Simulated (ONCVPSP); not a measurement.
## Building the ONCV potential for thorium (Th) (PBEsol, scalar-relativistic).

* Element: Th
* Generator: ONCVPSP 4.0.1
* Type: optimised norm-conserving Vanderbilt (ONCV)
* Functional: PBEsol
* Relativity: scalar-relativistic
* Frozen core: [Xe] 4f14 5d10
* Valence charge: 12
* Reference configuration: 6s2 6p6 6d2 7s1.75 (charge +0.25)
* Partial waves: 6s+7s: rc 2.30 bohr, ncon 4, nbas 8, qcut 5.1 1/bohr, 2 projectors; 6p: rc 3.00 bohr, ncon 5, nbas 8, qcut 4.1 1/bohr, 1 projector; 6d: rc 4.00 bohr, ncon 4, nbas 9, qcut 4.3 1/bohr, 1 projector; f scattering state at 0.27 Ha: rc 3.35 bohr, ncon 4, nbas 7, qcut 3.3 1/bohr, 2 projectors, debl 1.4 Ha
* Local potential: polynomial inside 2.00 bohr (lpopt 5, dvloc0 2 Ha)
* Core correction: Teter function, fcfact 5.75, rcfact 1.7

In the f channel the program set the typed energies aside and used -0.193, 1.207 Ha.

All-electron outer shells of the reference configuration (PBEsol, scalar-relativistic, ld1.x):

```json
{"shell": "6s", "level (eV)": "-47.37", "outermost node (bohr)": "0.81", "outermost maximum (bohr)": "1.40"}
{"shell": "6p", "level (eV)": "-24.76", "outermost node (bohr)": "0.93", "outermost maximum (bohr)": "1.67"}
{"shell": "7s", "level (eV)": "-5.66", "outermost node (bohr)": "1.82", "outermost maximum (bohr)": "3.49"}
{"shell": "6d", "level (eV)": "-4.42", "outermost node (bohr)": "1.13", "outermost maximum (bohr)": "2.43"}
```

Question: Estimate the cutoffs (Ha) at which the residual kinetic energy of the hardest occupied pseudo-wave falls to 1 and 0.1 mHa per electron.

Answer: 9.8 Ha and 11 Ha.

Question: What does a ghost test show?

Answer: No bound ghost flagged; GHOST(+) flagged for s at 120.7 eV.

Question: Tests: 6s2 6p6 6d2 7s2; 6s2 6p6 6d2 7s1; 6s2 6p6 6d2 7s0; 5f1 6s2 6p6 6d2 7s0. Which has the largest error in its energy relative to the reference configuration, and how large is it?

Answer: 5f1 6s2 6p6 6d2 7s0, with +713 meV (all-electron minus pseudo) on +6.72 eV.

Run time: the ONCVPSP run behind this needed 5.3 s of wall time on one thread (processor not recorded).
